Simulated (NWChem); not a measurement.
```json
[
 {"": "A", "SMILES": "[F][Ga]([OH])[OH]", "formula": "GaH2O2F", "geometry optimised at": "PBE0/def2-SVP"},
 {"": "B", "SMILES": "[OH][In]([OH])[F]", "formula": "InH2O2F", "geometry optimised at": "PBE0/def2-SVP"},
 {"": "C", "SMILES": "FB(O)O", "formula": "BH2O2F", "geometry optimised at": "PBE0/def2-SVP"},
 {"": "D", "SMILES": "[OH][Al]([OH])[F]", "formula": "AlH2O2F", "geometry optimised at": "PBE0/def2-SVP"}
]
```

Problem. Rank by lowest singlet excitation energy, lowest first, as NWChem gives it at CAM-B3LYP/def2-SVPD, TDA; def2 core potentials past Kr. Flexible species stand in one conformer each, which need not be the lowest.

Solution. B (5.17 eV), A (6.44 eV), D (7.08 eV), C (8.37 eV)
